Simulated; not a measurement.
K6+, configuration [He] 2s2 2p(1/2: 1, 3/2: 4) 3s2 3p(1/2: 2, 3/2: 0) (not the ground configuration).

Method: Dirac Kohn-Sham, PBE, spin-unpolarised, spherical densities, finite nucleus; Fermi nuclear charge, rms radius 3.4349 fm; computed with a radial shooting solver on a logarithmic mesh with Libxc functionals.

Energy parts (eV):
total: -15761.287
kinetic: 15876.340
electron-nucleus: -35874.651
Hartree: 5023.361
exchange-correlation: -786.337

Orbitals (lengths in bohr, moments of r in powers of bohr; r(90%) holds 90 % of the orbital's charge):
orbital	occ.	eigenvalue (eV)	r(90%)	small-component weight
1s1/2	2	-3687.263	0.145	4.60e-03
2s1/2	2	-492.5233	0.588	7.95e-04
2p1/2	1	-425.0726	0.554	7.74e-04
2p3/2	4	-421.9743	0.557	7.68e-04
3s1/2	2	-132.8640	1.57	2.00e-04
3p1/2	2	-114.2013	1.65	1.83e-04
3p3/2	0	-113.7259	1.65	1.82e-04

The highest occupied level is 3p1/2 at -114.20 eV. Summed over all electrons, <r^2> = 6.489 bohr^2, which gives a Langevin (diamagnetic) susceptibility term of -5.14 x 10^-6 cm^3/mol. The electron density at the nucleus is 5237 e/bohr^3.

Run time: the calculation behind this took 0.08 s (wall time) on one thread (processor not recorded).
